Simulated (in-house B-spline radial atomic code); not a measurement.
Whole-atom quantities along the 27-electron series, configuration [Ar] 3d9. Computed with a B-spline radial code for spherical atoms: non-relativistic Hartree-Fock, average of the configuration, point nuclei.

For ions that NIST doesn't list, the configuration is carried over from the isoelectronic series.

This level leaves out relativity, spin-orbit splitting included, which matters for heavy ions.

```csv
ion,Z,E/Z² (Eh),Σ<r²> (bohr²),n(0)/Z³ (bohr⁻³),Lamb diamagnetic shielding (ppm),repulsion over attraction
Rg84+,111,-2.6388,0.29871,0.72137,10970.7,0.052157
Cn85+,112,-2.6414,0.29272,0.72152,11075.3,0.051714
Fl87+,114,-2.6465,0.28126,0.72182,11284.3,0.050849
Mc88+,115,-2.6489,0.27578,0.72197,11388.9,0.050427
Lv89+,116,-2.6514,0.27047,0.72211,11493.4,0.050012
Ts90+,117,-2.6538,0.2653,0.72225,11597.9,0.049604
Og91+,118,-2.6561,0.26028,0.72239,11702.5,0.049203
```

Q: With what power of Z does the column «Σ<r²> (bohr²)» change over this range?

A: A fit of the logarithm of its size against log Z from Z = 111 to 118 has slope -2.25. Unscreened non-relativistic hydrogenic orbitals would give -2.

Cost: 7 timed runs behind this took 0.03 to 0.09 s of wall time each (median 0.05 s), on one thread (processor not recorded).
